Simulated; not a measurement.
C₃H₉AuF₃P⁻, that is AuMe3(PF3) with one electron more. Total charge -1; doublet. Geometry PBE-D4/def2-SVP, that of the neutral singlet; atoms count from 1.

```xyz
17

Au    0.006   -0.023   -0.106
C     1.751    0.674    0.961
H     2.200   -0.174    1.519
H     1.536    1.492    1.678
H     2.492    1.045    0.227
C     1.208   -0.332   -1.767
H     0.683   -0.944   -2.522
H     2.142   -0.825   -1.438
H     1.445    0.668   -2.181
C    -1.653   -0.743   -1.253
H    -1.478   -1.809   -1.502
H    -1.712   -0.166   -2.198
H    -2.622   -0.657   -0.723
P    -1.226    0.353    1.832
F    -2.810    0.121    1.903
F    -1.169    1.825    2.460
F    -0.793   -0.504    3.111
```

In the def2 sets Au takes a core potential; there is no spin–orbit coupling. The highest occupied level of the charge -1 doublet lies above zero (up to 2.05 eV). By energy differences it is unbound by 0.33 eV (vertical, against the charge 0 singlet, at PBE0-D4/def2-SVP) and held by the finite basis.

(1) Estimate the Mulliken populations from the PBE0/def2-SVP orbitals of the program.

(2) Where does the spin sit?

(3) And the Mayer bond orders between heavy atoms (over 0.3)?

Results:

(1) 
```
atom  charge (e)  spin (α − β)  d electrons
 Au1       -0.24          0.50         9.40
  C2       -0.34         -0.01            –
  H3        0.04          0.00            –
  H4        0.03          0.00            –
  H5        0.02          0.00            –
  C6       -0.28         -0.03            –
  H7        0.03          0.00            –
  H8        0.04          0.00            –
  H9        0.05          0.00            –
 C10       -0.32         -0.01            –
 H11        0.03          0.00            –
 H12        0.03          0.00            –
 H13        0.03          0.00            –
 P14        0.90          0.52            –
 F15       -0.35          0.01            –
 F16       -0.33          0.01            –
 F17       -0.33          0.01            –
```
Mulliken values depend strongly on the basis.

(2) Summed by element: Au 0.50, C -0.05, H 0.00, P 0.52, F 0.04, of 1 unpaired in all. Largest on single atoms: P14 0.52, Au1 0.50, C6 -0.03.

(3) Au1–C2 0.63 (2.16 Å); Au1–C6 0.72 (2.07 Å); Au1–C10 0.66 (2.14 Å); Au1–P14 1.05 (2.33 Å); P14–F15 0.91 (1.60 Å); P14–F16 0.90 (1.60 Å); P14–F17 0.90 (1.60 Å).
